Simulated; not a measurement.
Reaction (cleavage of the B–B bond): `CB(N)B(O)Cl` + HBr → `CB(N)Br` + `OBCl`

Isolated molecules relaxed with PBE0-D4/def2-TZVP; ΔE leaves out vibrations. CCSD(T)/CBS adds triple-zeta CCSD(T) − MP2 to the extrapolated MP2 energy (def2 sets, frozen cores). This one scheme is used for every species. Functionals use def2-TZVPP. For Br outer-core shells are correlated without core-valence functions, which leaves a few kJ/mol of doubt a bond. Scalar relativity is left out up to krypton. One conformer a species, not always the lowest.

```json
{"level": "LDA (SPW92)", "ΔE (eV)": "-0.99"}
{"level": "r2SCAN0-D4", "ΔE (eV)": "-1.13"}
{"level": "ωB97M-V", "ΔE (eV)": "-1.10"}
{"level": "BLYP", "ΔE (eV)": "-1.06"}
{"level": "MP2/def2-SVP", "ΔE (eV)": "-1.16"}
{"level": "CCSD/def2-SVP", "ΔE (eV)": "-1.06"}
{"level": "CCSD(T)/def2-SVP", "ΔE (eV)": "-1.05"}
{"level": "CCSD/def2-TZVPP", "ΔE (eV)": "-1.09"}
```

**Question.** What does CCSD(T)/CBS give? (Estimate.)

**Answer.** Computed: -1.09 eV. The listed levels differ from it by 0.10, -0.04, -0.01, 0.03, -0.07, 0.03, 0.04, 0.00 eV.

Largest T1 diagnostic among the species: 0.013.

From BLYP to BHLYP (50 % exact exchange), in def2-TZVPP and without D4, ΔE moves by −0.09 eV. In def2-TZVPP, CCSD(T) changes the Hartree–Fock value by +0.17 eV (the triples alone add +0.01 eV) and MP2 changes it by +0.07 eV. The D4 term adds +0.03 eV with B3LYP and +0.02 eV with PBE0; it sums over pairs of atoms, weighted by their polarisabilities, and B3LYP, whose exchange is more repulsive, gets the larger term.

B3LYP here is the variant with VWN-RPA as its local correlation; programs differ in this.

CCSD(T)/CBS has its own doubt, a few kJ/mol and more with outer-core shells, so smaller differences from it don't rank the levels.

Wall-clock times of runs on species here (2 to 12 atoms): PBE0-D4/def2-TZVPP single point (4 runs), 0.5 to 3.8 s each; CCSD(T)/def2-SVP single point (4 runs), 0.45 to 9.5 s each; B97M-V/def2-TZVPP single point (4 runs), 1.4 to 11 s each; wB97M-V/def2-TZVPP single point (4 runs), 1.5 to 14 s each; CCSD(T)/def2-TZVPP single point (4 runs), 0.89 s to 5.2 min each; PBE0-D4/def2-TZVP vibrational analysis (4 runs), 3.5 s to 3.6 min each. They ran on 2 to 4 threads of AMD EPYC 7B13 or AMD EPYC 7R13 (where recorded). Some hosts were shared with other jobs. The program was a development build.
